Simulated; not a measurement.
Someone meant to run PBE/6-31G on C3H5O3, charge +1, singlet, geometry from GFN2-xTB.

The program was given this input:
Input:
```yaml
crystal:
  periodic: [false, false, false]
  atoms:
    - {symbol: O, position_ang: [1.95748784, -0.27218951, 0.25694050]}
    - {symbol: C, position_ang: [0.71157370, -0.09779135, 0.09291878]}
    - {symbol: O, position_ang: [-0.11883146, -1.01392262, 0.41561781]}
    - {symbol: C, position_ang: [-1.45568286, -0.56035097, 0.12812415]}
    - {symbol: C, position_ang: [-1.22471823, 0.85306571, -0.44647811]}
    - {symbol: O, position_ang: [0.21108993, 0.98360706, -0.39619007]}
    - {symbol: H, position_ang: [2.54572447, 0.46266413, -0.00759398]}
    - {symbol: H, position_ang: [-2.02566280, -0.57340310, 1.06081133]}
    - {symbol: H, position_ang: [-1.90571494, -1.26033741, -0.58070798]}
    - {symbol: H, position_ang: [-1.53967103, 0.96714092, -1.48661242]}
    - {symbol: H, position_ang: [-1.65968183, 1.65443568, 0.15576821]}
basis:
  gaussian:
    orbitals: 6-31G
hamiltonian:
  xc: pbe
total_charge: 1
accuracy: tight
```

It wrote (shortened):

```
Error: YAML parse error: error: line 21 column 1: unknown variant `tight`, expected one of low, medium, high
  --> <input>:21:1
   |
19 |   xc: pbe
20 | total_charge: 1
21 | accuracy: tight
   | ^ unknown variant `tight`, expected one of low, medium, high
```

Problem. Find the mistake and give the fix.

Solution. accuracy has a value that isn't offered. The program stops before any SCF cycle: `Error: YAML parse error: error: line 21 column 1: unknown variant 'tight', expected one of low, medium, high`. Mend: low, medium or high.
```diff
 total_charge: 1
-accuracy: tight
```
The mended run converges to -342.20480 Eh.
